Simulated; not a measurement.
The numbers below are computed, except where a source is named.
Valence configurations of the seaborgium ion Sg3+ (all share [Rn]). Code: a radial shooting solver on a logarithmic mesh with Libxc functionals. Model: Dirac Kohn-Sham, PBEsol, spin-unpolarised, spherical densities, point nucleus; open shells are shared between the two j in proportion to 2j + 1. Energies are relative to 5f14 6d3; eigenvalues in eV.

| valence | E (eV) | e(5f5/2) | e(5f7/2) | e(6d3/2) | e(6d5/2) | e(7p1/2) |
|---|---|---|---|---|---|---|
| 5f14 6d1 7s2 | -0.730 | -63.461 | -59.740 | -33.170 | -31.111 | - |
| 5f14 6d2 7s1 | -0.559 | -61.254 | -57.540 | -31.702 | -29.723 | - |
| 5f14 6d2.5 7s0.5 | -0.327 | -60.174 | -56.462 | -30.974 | -29.034 | - |
| 5f14 6d3 | 0.000 | -59.110 | -55.402 | -30.253 | -28.350 | - |
| 5f14 6d2 7p1 | 9.253 | -63.021 | -59.304 | -33.089 | -31.057 | -24.778 |
| 5f13.5 6d3 7s0.5 | 14.330 | -63.197 | -59.423 | -31.872 | -29.837 | - |
| 5f13.5 6d3.5 | 14.473 | -62.114 | -58.342 | -31.138 | -29.142 | - |
| 5f13 6d4 | 30.023 | -65.129 | -61.295 | -32.006 | -29.916 | - |
| 5f13 6d3 7s1 | 30.218 | -67.351 | -63.511 | -33.504 | -31.333 | - |
| 5f12 6d3 7p2 | 88.765 | -79.290 | -75.314 | -39.581 | -37.028 | -27.745 |

NIST lists [Rn] 5f14 6d3 as the ground configuration; this level of theory puts 5f14 6d1 7s2 lower, by 0.730 eV. The energies are those of spherical spin-averaged densities, not of single terms.

Time and hardware: 10 timed runs behind this took 0.33 to 0.35 s of wall time each (median 0.34 s), on one thread (processor not recorded).
